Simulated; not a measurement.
Values are calculated unless marked as measured or tabulated.
All-electron atom: Ga3+ in [Ar] 3d10. Level of theory: scalar-relativistic Kohn-Sham, PBE, spin-unpolarised, spherical densities, finite nucleus; Fermi nuclear charge, rms radius 3.9973 fm (a radial shooting solver on a logarithmic mesh with Libxc functionals).

Unscreened Slater integrals over Kohn-Sham orbitals (eV). Empty in this configuration: 4s.

F0(3d,3d): 32.056
F2(3d,3d): 14.826
F4(3d,3d): 9.2216
F0(3d,3p): 33.910
F2(3d,3p): 16.004
G1(3d,3p): 19.709
G3(3d,3p): 11.988
F0(3d,3s): 34.502
G2(3d,3s): 14.957
F0(3d,2p): 44.752
F2(3d,2p): 8.9813
G1(3d,2p): 6.8557
G3(3d,2p): 3.8997
F0(3d,4s): 15.715
G2(3d,4s): 1.7732
F0(3p,3p): 36.248
F2(3p,3p): 18.096
F0(3p,3s): 36.896
G1(3p,3s): 24.396
F0(3p,2p): 49.309
F2(3p,2p): 9.9293
G0(3p,2p): 3.8202
G2(3p,2p): 4.0363
F0(3p,4s): 15.972
G1(3p,4s): 1.0777
F0(3s,3s): 37.605
F0(3s,2p): 50.115
G1(3s,2p): 4.1161
F0(3s,4s): 16.030
G0(3s,4s): 0.78240
F0(2p,2p): 130.27
F2(2p,2p): 61.509
F0(2p,4s): 17.216
G1(2p,4s): 0.40765
F0(4s,4s): 12.516

Timing: the run behind this needed 0.09 s (wall time) on one thread (processor not recorded).
